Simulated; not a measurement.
Problem. All-electron atom: Ts I in [Rn] 5f14 6d10 7s2 7p5 (a chosen configuration; the ground configuration is not known). All-electron calculation, scalar-relativistic Kohn-Sham, TASK exchange with Perdew-Wang LDA correlation, spin-polarised, spherical densities, finite nucleus; open shells are filled with parallel spins first (spin-orbit coupling, left out, can overturn this in heavy ions); meta-GGA in the generalised Kohn-Sham scheme; Fermi nuclear charge, rms radius 6.13 fm (estimated from 0.836 A^(1/3) + 0.57 fm). Program: a radial shooting solver on a logarithmic mesh with Libxc functionals. Some entries of the table are withheld. Estimate them.

orbital  occ.  eigenvalue (eV)  r(max) (bohr)  <r^2> (bohr^2)
1s up       1        -217538.5       0.004617       0.0001193
1s down     1        -217538.5       0.004617       0.0001193
2s up       1        -45389.73        0.03127        0.001724
2s down     1        -45389.73        0.03127        0.001724
2p up       3        -32903.57        0.02996        0.001901
2p down     3        -32903.56        0.02996        0.001901
3s up       1        -12335.61        0.09151         0.01135
3s down     1        -12335.60        0.09151         0.01135
3p up       3        -9021.595         0.1018         0.01424
3p down     3        -9021.587         0.1018         0.01424
3d up       5        -7194.872        0.08484         0.01230
3d down     5        -7194.865        0.08484         0.01230
4s up       1        -3628.565         0.2034         0.05063
4s down     1        -3628.554         0.2034         0.05063
4p up       3        -2556.042         0.2319         0.06634
4p down     3        -2556.030         0.2319         0.06634
4d up       5        -1860.590         0.2351         0.07180
4d down     5        -1860.577         0.2351         0.07180
4f up       7        -1239.118         0.1973         0.06415
4f down     7        -1239.105         0.1973         0.06415
5s up       1        -999.0474         0.4036          0.1927
5s down     1        -999.0208         0.4036          0.1927
5p up       3        -637.4330         0.4689          0.2653
5p down     3        -637.4088         0.4689          0.2652
5d up       5        -378.1868         0.5140          0.3359
5d down     5        -378.1577         0.5140          0.3358
6s up       1        -212.5136         0.7843          0.7558
6s down     1        -212.4538         0.7843          0.7560
5f up       7        -143.2190         0.5553          0.4519
5f down     7        -143.1805         0.5553          0.4519
6p up       3              (1)         0.9551           1.181
6p down     3              (2)         0.9552           1.180
6d up       5         -32.6951            (3)           2.089
6d down     5         -32.5488            (4)           2.072
7s up       1         -26.7474          1.679           4.025
7s down     1         -26.3217          1.671           3.992
7p up       3          -6.9739          2.361             (5)
7p down     2          -6.1736          2.348             (6)

Solution. 
(1) 6p up eigenvalue (eV): -107.2256
(2) 6p down eigenvalue (eV): -107.1896
(3) 6d up r(max) (bohr): 1.178
(4) 6d down r(max) (bohr): 1.177
(5) 7p up <r^2> (bohr^2): 8.827
(6) 7p down <r^2> (bohr^2): 8.947

The calculation behind this took 0.48 s of wall time on one thread (processor not recorded).
